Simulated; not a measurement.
Excited configurations of U3+: one electron is placed in a higher orbital outside [Rn] 5f2. The ground configuration is [Rn] 5f3. Calculated with a radial shooting solver on a logarithmic mesh with Libxc functionals: Dirac Kohn-Sham, PBEsol, spin-unpolarised, spherical densities, finite nucleus; open shells fill j = l - 1/2 first; Fermi nuclear charge, rms radius 5.8571 fm. Excitation = E - E(ground); binding = E(ion) - E, where the ion is the core of charge +4; n* = 4/sqrt(2 binding) in atomic units, and the quantum defect is n - n*.

| outer orbital | excitation (eV) | binding (eV) | n* | eigenvalue (eV) |
|---|---|---|---|---|
| 6d3/2 | 4.274 | 28.553 | 2.761 | -24.045 |
| 6f5/2 | 19.477 | 13.350 | 4.038 | -11.273 |
| 7s1/2 | 5.961 | 26.866 | 2.847 | -23.605 |
| 7p1/2 | 10.752 | 22.074 | 3.140 | -19.305 |
| 7d3/2 | 18.413 | 14.414 | 3.886 | -12.633 |
| 7f5/2 | 24.016 | 8.811 | 4.971 | -7.666 |

The Delta-SCF ionisation energy is 32.827 eV (NIST Atomic Spectra Database: 37 eV, measured). Self-interaction in the functional shifts the binding energies and quantum defects, so they are the method's values and not measured ones. Spin polarisation and multiplet splitting are left out, so open shells lie too high by an amount that depends on their filling.

Beside tabulated values, note that spin-unpolarised runs miss the spin-polarisation part of the exchange energy of open shells.

Timing: 8 timed runs behind this took 0.25 to 0.28 s of wall time each (median 0.27 s), on one thread of Arm Neoverse N1. The hosts were shared with other jobs, which can slow a run.
